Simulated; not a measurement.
XC4: gap (eV) at several levels, gas phase, relaxed structures. Clusters are the lowest isomers that short searches found in that spin, judged at the geometry's level. HOMO and LUMO are taken over both spins. Singlets are spin-restricted. The structures are stationary points that may keep the symmetry of their start. Remarks come from the PBE and PBE0 runs and from stability tests at other levels; not every state was tested.

| species | state | geometry | PBE-D4/def2-SVP | PBE-D4/def2-TZVP | r2SCAN-D4/def2-TZVPD | PBE0-D4/def2-SVP | PBE0-D4/def2-TZVP | PBE0-D4/def2-TZVPD |
| --- | --- | --- | --- | --- | --- | --- | --- | --- |
| KC4 | doublet | r2SCAN-D4/def2-SVP | 0.34 | 0.38 | 0.89 | 2.40 | 2.43 | 2.43 |
| SiC4 | singlet | r2SCAN-D4/def2-SVP | 1.87 | 2.03 | 2.49 | 3.80 | 3.77 | 3.77 |
| BeC4 | singlet | PBE0-D4/def2-TZVP | 2.59 | 2.56 | 2.90 | 4.39 | 4.34 | 4.34 |
| ScC4 | doublet | PBE0-D4/def2-SVP | 0.39 | 0.37 | 0.76 | 2.46 | 2.40 | 2.37 |

Estimate the rows for BC4 (doublet, r2SCAN-D4/def2-SVP geometry).


| species | state | geometry | PBE-D4/def2-SVP | PBE-D4/def2-TZVP | r2SCAN-D4/def2-TZVPD | PBE0-D4/def2-SVP | PBE0-D4/def2-TZVP | PBE0-D4/def2-TZVPD | remarks |
| --- | --- | --- | --- | --- | --- | --- | --- | --- | --- |
| BC4 | doublet | r2SCAN-D4/def2-SVP | 1.47 | 1.55 | 2.57 | 4.00 | 3.90 | 3.90 | spin-contaminated (⟨S²⟩ up to 0.86) |

Over the 5 species that have every level, the mean is 1.33 at PBE-D4/def2-SVP, 1.38 at PBE-D4/def2-TZVP, 1.92 at r2SCAN-D4/def2-TZVPD, 3.41 at PBE0-D4/def2-SVP, 3.37 at PBE0-D4/def2-TZVP, 3.36 at PBE0-D4/def2-TZVPD. Orbital gaps grow with the share of exact exchange and aren't one observable across functionals.

Run times: 67 timed runs behind this (inputs of 5 atoms) took 0.25 s to 2.8 min of wall time each (median 3.4 s), on 2 to 4 threads of various Arm Neoverse and Intel Xeon processors. For example: PBE-D4/def2-SVP single point (5 runs), 0.25 to 4.3 s each on 2 to 4 threads; PBE0-D4/def2-SVP relaxation, 6 s on 4 threads. Launch command of the longest: `dft run in.yaml --threads 2 --pin off --events-out ev --progress --plain --max-ram 4352MiB`. This isn't a like-for-like benchmark. The hosts were shared, and the program was a development build.
